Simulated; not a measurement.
Nudged elastic band run: C₂H₉NSi₂

Input:

```yaml
crystal:
  periodic: [false, false, false]
  atoms:
    - { symbol: C, position_ang: [-1.807769, -0.647575, 1.366674] }
    - { symbol: "N", position_ang: [-1.344494, -1.137265, 0.262744] }
    - { symbol: Si, position_ang: [-0.20819, -0.087171, -0.692558] }
    - { symbol: C, position_ang: [-0.117688, 1.674726, -0.057971] }
    - { symbol: Si, position_ang: [1.806804, -1.08884, -0.697602] }
    - { symbol: H, position_ang: [-1.598342, 0.353968, 1.796088] }
    - { symbol: H, position_ang: [-2.495623, -1.258683, 1.980528] }
    - { symbol: H, position_ang: [-0.766567, -0.059648, -2.02699] }
    - { symbol: H, position_ang: [-1.107497, 2.140006, -0.024999] }
    - { symbol: H, position_ang: [0.313195, 1.729312, 0.946023] }
    - { symbol: H, position_ang: [0.509839, 2.279539, -0.720002] }
    - { symbol: H, position_ang: [2.331963, -1.196901, 0.642132] }
    - { symbol: H, position_ang: [2.7431, -0.317817, -1.480471] }
    - { symbol: H, position_ang: [1.728371, -2.412952, -1.264696] }
basis:
  gaussian: { orbitals: STO-3G }
hamiltonian:
  xc: pbe0
  dispersion: d4
neb:
  order_check: false
  images: 7
  f_tol: 0.03
  max_iterations: 60
  final_atoms:
    - { symbol: C, position_ang: [-1.70060871, -0.52102999, 1.5446256] }
    - { symbol: "N", position_ang: [-1.28663269, -1.13262726, 0.48275654] }
    - { symbol: Si, position_ang: [-0.24449716, -0.18115699, -0.66391762] }
    - { symbol: C, position_ang: [-0.18395534, 1.64952474, -0.26384072] }
    - { symbol: Si, position_ang: [1.80241767, -1.11575634, -0.66126792] }
    - { symbol: H, position_ang: [-1.50058421, 0.53158202, 1.83329305] }
    - { symbol: H, position_ang: [-2.32971145, -1.06857075, 2.27113964] }
    - { symbol: H, position_ang: [-0.87605249, -0.3416054, -1.95563374] }
    - { symbol: H, position_ang: [-1.18697506, 2.08559633, -0.23124959] }
    - { symbol: H, position_ang: [0.29933017, 1.84539994, 0.69778723] }
    - { symbol: H, position_ang: [0.38345651, 2.18256781, -1.03311842] }
    - { symbol: H, position_ang: [1.74361365, -2.49902573, -1.06645045] }
    - { symbol: H, position_ang: [2.39710477, -1.05001562, 0.65189135] }
    - { symbol: H, position_ang: [2.67019635, -0.41418377, -1.57711496] }
  initial_path:
    images:
      - { positions_ang: [[-1.807769, -0.647575, 1.366674], [-1.344494, -1.137265, 0.262744], [-0.20819, -0.087171, -0.692558], [-0.117688, 1.674726, -0.057971], [1.806804, -1.08884, -0.697602], [-1.598342, 0.353968, 1.796088], [-2.495623, -1.258683, 1.980528], [-0.766567, -0.059648, -2.02699], [-1.107497, 2.140006, -0.024999], [0.313195, 1.729312, 0.946023], [0.509839, 2.279539, -0.720002], [2.331963, -1.196901, 0.642132], [2.7431, -0.317817, -1.480471], [1.728371, -2.412952, -1.264696]] }
      - { positions_ang: [[-1.71659646, -0.659646, 1.41223526], [-1.41952256, -1.03901749, 0.26181175], [-0.26213548, -0.08692875, -0.71390512], [-0.1328711, 1.68736187, -0.13717325], [1.77753753, -1.0920596, -0.6600648], [-1.35643642, 0.22171628, 1.8582575], [-2.43425746, -1.20923263, 2.0343407], [-0.77867451, -0.10022761, -2.06486151], [-1.13448383, 2.16363321, -0.1245995], [0.26170982, 1.76757867, 0.87925318], [0.4913508, 2.26447166, -0.79557206], [2.14627961, -1.45449349, 0.60166087], [2.71646105, -0.2632767, -1.12033337], [1.82874102, -2.22918041, -1.40214965]] }
      - { positions_ang: [[-1.62542393, -0.671717, 1.45779653], [-1.49455112, -0.94076998, 0.26087949], [-0.31608096, -0.08668651, -0.73525224], [-0.1480542, 1.69999774, -0.2163755], [1.74827107, -1.09527919, -0.6225276], [-1.11453083, 0.08946456, 1.920427], [-2.37289193, -1.15978225, 2.08815339], [-0.79078203, -0.14080723, -2.10273302], [-1.16147066, 2.18726041, -0.22419999], [0.21022464, 1.80584535, 0.81248336], [0.4728626, 2.24940432, -0.87114212], [1.96059622, -1.71208598, 0.56118974], [2.6898221, -0.20873641, -0.76019575], [1.92911103, -2.04540882, -1.5396033]] }
      - { positions_ang: [[-1.53425139, -0.683788, 1.50335779], [-1.56957967, -0.84252247, 0.25994724], [-0.37002644, -0.08644426, -0.75659936], [-0.16323731, 1.71263361, -0.29557775], [1.7190046, -1.09849879, -0.5849904], [-0.87262525, -0.04278716, 1.9825965], [-2.31152639, -1.11033188, 2.14196609], [-0.80288954, -0.18138684, -2.14060453], [-1.18845748, 2.21088762, -0.32380049], [0.15873946, 1.84411202, 0.74571354], [0.4543744, 2.23433698, -0.94671218], [1.77491283, -1.96967847, 0.52071861], [2.66318315, -0.15419611, -0.40005812], [2.02948105, -1.86163724, -1.67705696]] }
      - { positions_ang: [[-1.44307886, -0.695859, 1.54891906], [-1.64460823, -0.74427497, 0.25901499], [-0.42397191, -0.08620202, -0.77794647], [-0.17842041, 1.72526948, -0.37478], [1.68973814, -1.10171838, -0.5474532], [-0.63071967, -0.17503888, 2.044766], [-2.25016086, -1.06088151, 2.19577879], [-0.81499705, -0.22196645, -2.17847604], [-1.21544431, 2.23451482, -0.42340099], [0.10725428, 1.88237869, 0.67894372], [0.4358862, 2.21926964, -1.02228224], [1.58922943, -2.22727096, 0.48024749], [2.63654419, -0.09965582, -0.03992049], [2.12985106, -1.67786565, -1.81451061]] }
      - { positions_ang: [[-1.50746132, -0.65215175, 1.54784569], [-1.55511435, -0.84136304, 0.31495038], [-0.37910323, -0.10994076, -0.74943926], [-0.17980414, 1.7063333, -0.34704518], [1.71790802, -1.10522787, -0.57590688], [-0.8481858, 0.00161635, 1.99189776], [-2.27004851, -1.06280382, 2.214619], [-0.83026091, -0.25187619, -2.12276546], [-1.208327, 2.1972852, -0.37536314], [0.15527325, 1.873134, 0.6836546], [0.42277878, 2.21009418, -1.02499128], [1.62782549, -2.29520966, 0.093573], [2.57668434, -0.33724577, 0.13303247], [2.26493739, -1.36194518, -1.7551617]] }
      - { positions_ang: [[-1.57184379, -0.60844449, 1.54677233], [-1.46562046, -0.93845111, 0.37088577], [-0.33423454, -0.13367951, -0.72093205], [-0.18118787, 1.68739711, -0.31931036], [1.7460779, -1.10873736, -0.60436056], [-1.06565194, 0.17827157, 1.93902953], [-2.28993616, -1.06472613, 2.23345921], [-0.84552477, -0.28178592, -2.06705489], [-1.20120968, 2.16005558, -0.32732529], [0.20329222, 1.86388932, 0.68836547], [0.40967135, 2.20091872, -1.02770033], [1.66642154, -2.36314835, -0.29310148], [2.51682448, -0.57483572, 0.30598543], [2.40002371, -1.04602471, -1.69581278]] }
      - { positions_ang: [[-1.63622625, -0.56473724, 1.54569896], [-1.37612657, -1.03553919, 0.42682116], [-0.28936585, -0.15741825, -0.69242483], [-0.18257161, 1.66846093, -0.29157554], [1.77424779, -1.11224685, -0.63281424], [-1.28311808, 0.3549268, 1.88616129], [-2.3098238, -1.06664844, 2.25229942], [-0.86078863, -0.31169566, -2.01134432], [-1.19409237, 2.12282595, -0.27928744], [0.2513112, 1.85464463, 0.69307635], [0.39656393, 2.19174327, -1.03040937], [1.70501759, -2.43108704, -0.67977597], [2.45696462, -0.81242567, 0.47893839], [2.53511003, -0.73010424, -1.63646387]] }
      - { positions_ang: [[-1.70060871, -0.52102999, 1.5446256], [-1.28663269, -1.13262726, 0.48275654], [-0.24449716, -0.18115699, -0.66391762], [-0.18395534, 1.64952474, -0.26384072], [1.80241767, -1.11575634, -0.66126792], [-1.50058421, 0.53158202, 1.83329305], [-2.32971145, -1.06857075, 2.27113964], [-0.87605249, -0.3416054, -1.95563374], [-1.18697506, 2.08559633, -0.23124959], [0.29933017, 1.84539994, 0.69778723], [0.38345651, 2.18256781, -1.03311842], [1.74361365, -2.49902573, -1.06645045], [2.39710477, -1.05001562, 0.65189135], [2.67019635, -0.41418377, -1.57711496]] }
```

Launched with:

```bash
$ dft run input.yaml --threads 1 --pin off --max-ram 2048MiB --backend cpu --events-out ev --progress --plain --runs-dir out
```

Output, in part (warnings, iteration lines, the closing report on the highest movable image, with atoms numbered from 0):

```
NEB end point (image 0): max|allowed force component| = 1.647e-3 eV/Å (the criterion of neb.relax_end_points is 1.000e-2)
NEB end point (image 8): max|allowed force component| = 2.835e-3 eV/Å (the criterion of neb.relax_end_points is 1.000e-2)
NEB iter   1: max|band force component| = 5.871e0 eV/Å  barrier→ = 1.7696 eV  barrier← = 1.7696 eV  Δτ_max = 0.1946 Å  (204 SCF iters)
NEB iter   2: max|band force component| = 2.557e0 eV/Å  barrier→ = 0.5022 eV  barrier← = 0.5022 eV  Δτ_max = 0.1958 Å  (181 SCF iters)
NEB iter   3: max|band force component| = 1.905e0 eV/Å  barrier→ = 0.2815 eV  barrier← = 0.2815 eV  Δτ_max = 0.0934 Å  (175 SCF iters)
NEB iter   4: max|band force component| = 9.399e-1 eV/Å  barrier→ = 0.0785 eV  barrier← = 0.0785 eV  Δτ_max = 0.0498 Å  (178 SCF iters)
NEB iter   5: max|band force component| = 4.306e-1 eV/Å  barrier→ = 0.0669 eV  barrier← = 0.0669 eV  CI = image 4  Δτ_max = 0.0270 Å  (178 SCF iters)
NEB iter   6: max|band force component| = 1.954e-1 eV/Å  barrier→ = 0.0575 eV  barrier← = 0.0575 eV  CI = image 4  Δτ_max = 0.0268 Å  (178 SCF iters)
NEB iter   7: max|band force component| = 1.018e-1 eV/Å  barrier→ = 0.0568 eV  barrier← = 0.0568 eV  CI = image 4  Δτ_max = 0.0341 Å  (179 SCF iters)
NEB iter   8: max|band force component| = 5.506e-2 eV/Å  barrier→ = 0.0561 eV  barrier← = 0.0561 eV  CI = image 4  Δτ_max = 0.0476 Å  (177 SCF iters)
NEB iter   9: max|band force component| = 6.993e-2 eV/Å  barrier→ = 0.0556 eV  barrier← = 0.0556 eV  CI = image 4  Δτ_max = 0.0238 Å  (182 SCF iters)
NEB iter  10: max|band force component| = 6.673e-2 eV/Å  barrier→ = 0.0551 eV  barrier← = 0.0551 eV  CI = image 4  Δτ_max = 0.0238 Å  (183 SCF iters)
NEB iter  11: max|band force component| = 1.742e-1 eV/Å  barrier→ = 0.0546 eV  barrier← = 0.0546 eV  CI = image 4  Δτ_max = 0.0119 Å  (180 SCF iters)
NEB iter  12: max|band force component| = 9.375e-2 eV/Å  barrier→ = 0.0544 eV  barrier← = 0.0543 eV  CI = image 4  Δτ_max = 0.0119 Å  (166 SCF iters)
NEB iter  13: max|band force component| = 6.024e-2 eV/Å  barrier→ = 0.0541 eV  barrier← = 0.0540 eV  CI = image 4  Δτ_max = 0.0238 Å  (170 SCF iters)
NEB iter  14: max|band force component| = 5.513e-2 eV/Å  barrier→ = 0.0534 eV  barrier← = 0.0534 eV  CI = image 4  Δτ_max = 0.0476 Å  (185 SCF iters)
NEB iter  15: max|band force component| = 4.920e-2 eV/Å  barrier→ = 0.0521 eV  barrier← = 0.0521 eV  CI = image 4  Δτ_max = 0.0952 Å  (179 SCF iters)
NEB iter  16: max|band force component| = 5.115e-2 eV/Å  barrier→ = 0.0492 eV  barrier← = 0.0492 eV  CI = image 4  Δτ_max = 0.0952 Å  (177 SCF iters)
NEB iter  17: max|band force component| = 7.218e-2 eV/Å  barrier→ = 0.0459 eV  barrier← = 0.0459 eV  CI = image 4  Δτ_max = 0.0952 Å  (178 SCF iters)
NEB iter  18: max|band force component| = 9.446e-2 eV/Å  barrier→ = 0.0424 eV  barrier← = 0.0424 eV  CI = image 4  Δτ_max = 0.0477 Å  (179 SCF iters)
NEB iter  19: max|band force component| = 3.148e-1 eV/Å  barrier→ = 0.0406 eV  barrier← = 0.0406 eV  CI = image 4  Δτ_max = 0.0238 Å  (180 SCF iters)
NEB iter  20: max|band force component| = 2.016e-1 eV/Å  barrier→ = 0.0403 eV  barrier← = 0.0403 eV  CI = image 4  Δτ_max = 0.0238 Å  (171 SCF iters)
NEB iter  21: max|band force component| = 1.024e-1 eV/Å  barrier→ = 0.0392 eV  barrier← = 0.0392 eV  CI = image 4  Δτ_max = 0.0238 Å  (180 SCF iters)
NEB iter  22: max|band force component| = 8.328e-2 eV/Å  barrier→ = 0.0382 eV  barrier← = 0.0382 eV  CI = image 4  Δτ_max = 0.0476 Å  (166 SCF iters)
NEB iter  23: max|band force component| = 8.426e-2 eV/Å  barrier→ = 0.0362 eV  barrier← = 0.0362 eV  CI = image 4  Δτ_max = 0.0952 Å  (155 SCF iters)
NEB iter  24: max|band force component| = 8.570e-2 eV/Å  barrier→ = 0.0323 eV  barrier← = 0.0323 eV  CI = image 4  Δτ_max = 0.0951 Å  (164 SCF iters)
NEB iter  25: max|band force component| = 9.176e-2 eV/Å  barrier→ = 0.0286 eV  barrier← = 0.0286 eV  CI = image 4  Δτ_max = 0.0951 Å  (168 SCF iters)
NEB iter  26: max|band force component| = 9.010e-2 eV/Å  barrier→ = 0.0255 eV  barrier← = 0.0255 eV  CI = image 4  Δτ_max = 0.0951 Å  (168 SCF iters)
NEB iter  27: max|band force component| = 1.901e-1 eV/Å  barrier→ = 0.0241 eV  barrier← = 0.0241 eV  CI = image 4  Δτ_max = 0.0479 Å  (181 SCF iters)
NEB iter  28: max|band force component| = 2.910e-1 eV/Å  barrier→ = 0.0276 eV  barrier← = 0.0276 eV  CI = image 3  Δτ_max = 0.0238 Å  (179 SCF iters)
NEB iter  29: max|band force component| = 2.362e-1 eV/Å  barrier→ = 0.0244 eV  barrier← = 0.0244 eV  CI = image 3  Δτ_max = 0.0473 Å  (171 SCF iters)
NEB iter  30: max|band force component| = 6.933e-2 eV/Å  barrier→ = 0.0218 eV  barrier← = 0.0218 eV  CI = image 4  Δτ_max = 0.0169 Å  (174 SCF iters)
NEB iter  31: max|band force component| = 3.970e-2 eV/Å  barrier→ = 0.0211 eV  barrier← = 0.0211 eV  CI = image 4  Δτ_max = 0.0060 Å  (156 SCF iters)
NEB iter  32: max|band force component| = 2.285e-2 eV/Å  barrier→ = 0.0210 eV  barrier← = 0.0210 eV  CI = image 4  Δτ_max = 0.0000 Å  (302 SCF iters)
Total energy: -19228.01025464 eV, -706.6163436446 hartree
Atom 0 at    -1.714887    -0.525717     1.521666 Å, force     0.006367     0.007613    -0.008141 eV/Å
Atom 1 at    -1.316607    -1.115148     0.441339 Å, force    -0.001544    -0.005305     0.003368 eV/Å
Atom 2 at    -0.245210    -0.158452    -0.674086 Å, force    -0.003619    -0.002948     0.000610 eV/Å
Atom 3 at    -0.156055     1.661321    -0.231591 Å, force    -0.000341     0.001130    -0.002667 eV/Å
Atom 4 at     1.786244    -1.135241    -0.672306 Å, force     0.002207     0.001534     0.002247 eV/Å
Atom 5 at    -1.485224     0.511604     1.841966 Å, force    -0.003968     0.000068     0.006262 eV/Å
Atom 6 at    -2.360236    -1.077284     2.230640 Å, force    -0.000703    -0.000146    -0.001488 eV/Å
Atom 7 at    -0.873628    -0.275488    -1.972004 Å, force    -0.000225    -0.000714     0.001357 eV/Å
Atom 8 at    -1.152862     2.109111    -0.174461 Å, force     0.000268    -0.000633    -0.000547 eV/Å
Atom 9 at     0.344133     1.828593     0.726754 Å, force    -0.001036    -0.000256     0.001342 eV/Å
Atom 10 at     0.407094     2.204887    -0.996671 Å, force     0.002171     0.000324     0.002374 eV/Å
Atom 11 at     1.822750    -2.254432     0.237610 Å, force     0.000443     0.000180    -0.000863 eV/Å
Atom 12 at     2.798105    -0.191637    -0.260450 Å, force     0.000127    -0.000055    -0.000136 eV/Å
Atom 13 at     2.133482    -1.611416    -1.989505 Å, force    -0.000146    -0.000792    -0.003719 eV/Å
Dipole moment:     0.151526     0.319838     0.008099 e Å
```

The run converged. A vibrational analysis at the climbing image gives one clearly imaginary mode, 71i cm⁻¹: a first-order saddle point. Limits of this set-up: minimal basis.

Final band (atoms are numbered from 1 in the order of the input):

| image | path coordinate (Å) | energy (kJ/mol) | dihedral N2–Si3–Si5–H12 (°) |
| --- | --- | --- | --- |
| 0 | 0.00 | 0.0 | -62 |
| 1 | 0.57 | 0.3 | -47 |
| 2 | 1.14 | 1.0 | -32 |
| 3 | 1.71 | 1.7 | -17 |
| 4 | 2.28 | 2.0 | -2 |
| 5 | 2.86 | 1.7 | 13 |
| 6 | 3.44 | 1.0 | 29 |
| 7 | 4.01 | 0.3 | 44 |
| 8 | 4.59 | 0.0 | 59 |

Time of the run: 6.3 min on 1 thread of Intel(R) Xeon(R) 6975P-C (Granite Rapids) (shared host), peak memory 0.14 GiB.
